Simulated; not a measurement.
Two isomers of C2H7FSi: A = `CC(F)[SiH3]`, B = `CC[SiH2]F`.

Program: an electronic-structure code. Geometries: PBE0-D4/def2-TZVP. ΔE: electronic, gas phase. CBS: MP2 limit from def2 TZ/QZ plus the TZ coupled-cluster correction, frozen cores. This one scheme is used for every species. DFT in def2-TZVPP. B3LYP here is the variant with VWN-RPA as its local correlation; programs differ in this. One conformer a species, not always the lowest.

Which isomer does CCSD(T)/CBS put lower? Give the gap. (Best estimate.)

Computed: B, by 55.4 kcal/mol.

Give E(B) − E(A) in kcal/mol with CCSD/def2-TZVPP, B3LYP, CCSD(T)/def2-TZVPP, ωB97M-V, B3LYP-D4, HF/def2-TZVPP, r2SCAN-D4. (Best estimate.)

Computed: CCSD/def2-TZVPP -55.0, B3LYP -52.9, CCSD(T)/def2-TZVPP -54.5, ωB97M-V -53.7, B3LYP-D4 -52.9, HF/def2-TZVPP -55.5, r2SCAN-D4 -53.6. None reverses the order clearly.

Does the order hold for the free energy at 298.15 K (harmonic terms from PBE0-D4)? (Estimate.)

The calculation gave: Yes: G(B) − G(A) = -53.7 kcal/mol, for one conformer each.

Largest T1 diagnostic: 0.011.

From BLYP to BHLYP (50 % exact exchange), in def2-TZVPP and without D4, E(B) − E(A) moves by −3.6 kcal/mol. At CCSD(T), def2-SVP lies +6.1 kcal/mol from the extrapolated value and def2-TZVPP +0.9 kcal/mol.

Wall-clock times of runs on species here (11 atoms): PBE0-D4/def2-TZVPP single point (2 runs), 3 to 4.3 s each on 2 threads; CCSD(T)/def2-TZVPP single point (2 runs), 7.5 s to 7.9 min each on 2 threads, plus one NVIDIA H100 GPU for one of the runs. They ran on AMD EPYC 7R13 or Arm Neoverse V1. The hosts and some GPUs were shared, and the program was a development build.
